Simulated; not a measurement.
Reactions of C3H9NSi (`CC(C)=N[SiH3]`).

Calculated with an electronic-structure code (gas phase, PBE0-D4/def2-TZVP geometries, no zero-point term in ΔE). CCSD(T)/CBS adds triple-zeta CCSD(T) − MP2 to the extrapolated MP2 energy (def2 sets, frozen cores). This one scheme is used for every species. Double bonds are as drawn, so ΔE can hold a change between cis and trans. DFT in def2-TZVPP. Elements past krypton have def2 core potentials. For Hf, Se outer-core shells are correlated without core-valence functions, which leaves a few kJ/mol of doubt a bond. Scalar relativity is left out up to krypton. One conformer a species, not always the lowest.

| reaction | PBE-D4 (kJ/mol) |
| --- | --- |
| `CC(C)=N[SiH3]` + `[Cl][Hf]([Cl])([Cl])[SeH]` → `C[Se][Hf]([Cl])([Cl])[Cl]` + `C/C=N\[SiH3]` | 25 |
| `CC(C)=N[SiH3]` + `C=CCS` → `C=CCS[SiH3]` + `CC(C)=N` | -38 |
| `CC(C)=N[SiH3]` + `BO` → `BO[SiH3]` + `CC(C)=N` | -41 |
| `CC(C)=N[SiH3]` + `CN[SiH](O)O` → `CN([SiH3])[SiH](O)O` + `CC(C)=N` | -18 |
| `CC(C)=N[SiH3]` + `C[O][Al]([OH])[OH]` → `C[O][Al]([OH])[O][SiH3]` + `CC(C)=N` | -68 |
| `CC(C)=N[SiH3]` + `OC(O)=[Se]` → `OC(=[Se])O[SiH3]` + `CC(C)=N` | -47 |
| `CC(C)=N[SiH3]` → `CCC(=N)[SiH3]` | 65 |
| `CC(C)=N[SiH3]` + `OB(Cl)Cl` → `COB(Cl)Cl` + `C/C=N\[SiH3]` | 70 |
| `CC(C)=N[SiH3]` + `C=CC(F)Cl` → `C=CC(C)(F)Cl` + `C/C=N\[SiH3]` | 1 |
| `CC(C)=N[SiH3]` + `CC(N)O` → `CC(O)N[SiH3]` + `CC(C)=N` | -13 |

Task: Give the CCSD(T)/CBS values in the same order. (An estimate is asked.)

Result: the program gave: 26, -35, -54, -23, -81, -59, 66, 72, -3, -18 kJ/mol.

Largest T1 diagnostic: 0.016, for `OC(=[Se])O[SiH3]`.

Wall times of runs on species here (5 to 15 atoms): PBE-D4/def2-TZVPP single point (22 runs), 0.75 to 33 s each on 2 to 4 threads, plus one NVIDIA H100 GPU for 2 of the runs; CCSD(T)/def2-TZVPP single point (22 runs), 2.5 s to 6.3 min each on 2 to 4 threads, plus one NVIDIA H100 GPU for 4 of the runs. They ran on various AMD EPYC, Arm Neoverse and Intel Xeon processors (where recorded). Some hosts and some GPUs were shared with other jobs. The program was a development build.
